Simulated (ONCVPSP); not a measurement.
# Logarithmic derivatives: beryllium, ONCV

```
Element                 : beryllium (Be)
Generator               : ONCVPSP 4.0.1
Type                    : optimised norm-conserving Vanderbilt (ONCV)
Functional              : PBE
Relativity              : scalar-relativistic
Frozen core             : [He]
Valence charge          : 2
Reference configuration : 2s1.5 (charge +0.5)
Partial waves           : 2s: rc 2.10 bohr, ncon 5, nbas 9, qcut 3 1/bohr, local; p scattering state at 0.32 Ha: rc 2.15 bohr, ncon 3, nbas 6, qcut 3.5 1/bohr, 2 projectors, debl 1.3 Ha
Local potential         : the s channel
Core correction         : polynomial model core, fcfact 0.6
```

In the p channel the program set the typed energies aside and used 0.050, 1.350 Ha.

The phase is arctan(r·R′/R) of the radial function R(r), unwrapped; energies in Ha, scanned from -2 to 5 Ha. A pole is an energy at which the radial function vanishes at the test radius. The pseudo phase is shifted by a multiple of π to meet the all-electron one at the reference energy, and phase errors are pseudo minus all-electron; the curves can meet again beyond the range given. Levels narrower than the energy grid can be missing from the lists of poles.

| channel | radius (bohr) | reference energy (Ha) | poles, all-electron | poles, pseudo | unbroken range about the reference energy with phases within 0.05 rad | phase error 1 Ha above the reference energy (rad) |
| --- | --- | --- | --- | --- | --- | --- |
| s | 2.13 | -0.35 | 0.73 | 0.66, 3.97 | below 1.0 | -0.020 |
| p | 2.18 | 0.05 | 0.56, 4.04 | 0.56, 4.18 | the whole range | +0.000 |

Phases in the s channel:

```json
{"E (Ha)": "-1.98", "all-electron": "1.174", "pseudo": "1.170"}
{"E (Ha)": "-1.80", "all-electron": "1.133", "pseudo": "1.129"}
{"E (Ha)": "-1.62", "all-electron": "1.080", "pseudo": "1.074"}
{"E (Ha)": "-1.44", "all-electron": "1.006", "pseudo": "1.000"}
{"E (Ha)": "-1.26", "all-electron": "0.900", "pseudo": "0.892"}
{"E (Ha)": "-1.08", "all-electron": "0.736", "pseudo": "0.727"}
{"E (Ha)": "-0.90", "all-electron": "0.469", "pseudo": "0.459"}
{"E (Ha)": "-0.72", "all-electron": "0.044", "pseudo": "0.036"}
{"E (Ha)": "-0.54", "all-electron": "-0.467", "pseudo": "-0.469"}
{"E (Ha)": "-0.36", "all-electron": "-0.867", "pseudo": "-0.867"}
{"E (Ha)": "-0.18", "all-electron": "-1.117", "pseudo": "-1.118"}
{"E (Ha)": "0.00", "all-electron": "-1.273", "pseudo": "-1.277"}
{"E (Ha)": "0.18", "all-electron": "-1.379", "pseudo": "-1.385"}
{"E (Ha)": "0.36", "all-electron": "-1.455", "pseudo": "-1.466"}
{"E (Ha)": "0.54", "all-electron": "-1.516", "pseudo": "-1.532"}
{"E (Ha)": "0.72", "all-electron": "-1.567", "pseudo": "-1.591"}
{"E (Ha)": "0.90", "all-electron": "-1.613", "pseudo": "-1.648"}
{"E (Ha)": "1.08", "all-electron": "-1.658", "pseudo": "-1.711"}
{"E (Ha)": "1.26", "all-electron": "-1.704", "pseudo": "-1.788"}
{"E (Ha)": "1.44", "all-electron": "-1.757", "pseudo": "-1.899"}
{"E (Ha)": "1.62", "all-electron": "-1.820", "pseudo": "-2.086"}
{"E (Ha)": "1.80", "all-electron": "-1.904", "pseudo": "-2.484"}
{"E (Ha)": "1.98", "all-electron": "-2.026", "pseudo": "-3.283"}
{"E (Ha)": "2.16", "all-electron": "-2.228", "pseudo": "-3.950"}
{"E (Ha)": "2.34", "all-electron": "-2.597", "pseudo": "-4.248"}
{"E (Ha)": "2.52", "all-electron": "-3.200", "pseudo": "-4.395"}
{"E (Ha)": "2.70", "all-electron": "-3.764", "pseudo": "-4.482"}
{"E (Ha)": "2.88", "all-electron": "-4.090", "pseudo": "-4.540"}
{"E (Ha)": "3.06", "all-electron": "-4.268", "pseudo": "-4.583"}
{"E (Ha)": "3.24", "all-electron": "-4.376", "pseudo": "-4.617"}
{"E (Ha)": "3.42", "all-electron": "-4.449", "pseudo": "-4.645"}
{"E (Ha)": "3.60", "all-electron": "-4.500", "pseudo": "-4.669"}
{"E (Ha)": "3.78", "all-electron": "-4.540", "pseudo": "-4.691"}
{"E (Ha)": "3.96", "all-electron": "-4.571", "pseudo": "-4.711"}
{"E (Ha)": "4.14", "all-electron": "-4.597", "pseudo": "-4.731"}
{"E (Ha)": "4.32", "all-electron": "-4.619", "pseudo": "-4.751"}
{"E (Ha)": "4.50", "all-electron": "-4.638", "pseudo": "-4.771"}
{"E (Ha)": "4.68", "all-electron": "-4.655", "pseudo": "-4.793"}
{"E (Ha)": "4.86", "all-electron": "-4.670", "pseudo": "-4.818"}
```

The ONCVPSP run behind this took 1.4 s of wall time on one thread (processor not recorded).
